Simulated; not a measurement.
Reactions of C2H9SbSi, SMILES `C[CH2][SbH][SiH3]`.

Gas-phase electronic energies from the program, PBE0-D4/def2-TZVP geometries. CBS: MP2 limit from def2 TZ/QZ plus the TZ coupled-cluster correction, frozen cores. This one scheme is used for every species. Functionals use def2-TZVPP. def2 core potentials past Kr. For Sb outer-core shells are correlated without core-valence functions, which leaves a few kJ/mol of doubt a bond. Each species was taken in one conformer, which may not be the lowest.

```csv
reaction,CCSD(T)/CBS(def2) (kJ/mol)
`C[CH2][SbH][SiH3]` + `NBO` → `NBO[SiH3]` + `C[CH2][SbH2]`,-53
`C[CH2][SbH][SiH3]` + `N[SiH](O)F` → `O[SiH](F)N[SiH3]` + `C[CH2][SbH2]`,-17
`C[CH2][SbH][SiH3]` + `COC=O` → `[CH3][SbH][SiH3]` + `CCOC=O`,-17
`C[CH2][SbH][SiH3]` + `NC(N)(F)F` → `NC(F)(F)N[SiH3]` + `C[CH2][SbH2]`,-9
`C[CH2][SbH][SiH3]` + `OBCCl` → `COBCCl` + `[CH3][SbH][SiH3]`,?
`C[CH2][SbH][SiH3]` + `CCOB(Cl)Cl` → `CC[O][SbH][SiH3]` + `CCB(Cl)Cl`,?
`C[CH2][SbH][SiH3]` + `OB(Cl)Cl` → `[SiH3][SbH2]` + `CCOB(Cl)Cl`,49
```

**Question.** Fill in the missing values. (Estimate.)

**Answer.** The program gave: `C[CH2][SbH][SiH3]` + `OBCCl` → `COBCCl` + `[CH3][SbH][SiH3]`: +57.6 kJ/mol; `C[CH2][SbH][SiH3]` + `CCOB(Cl)Cl` → `CC[O][SbH][SiH3]` + `CCB(Cl)Cl`: +109.8 kJ/mol.

Largest T1 diagnostic: 0.015, for `COC=O`.

Wall times of runs on species here: PBE0-D4/def2-TZVP vibrational analysis (12 runs), 53 s to 3.1 min each. They ran on 2 to 4 threads of various AMD EPYC and Arm Neoverse processors (where recorded). Some shared hosts; development build.
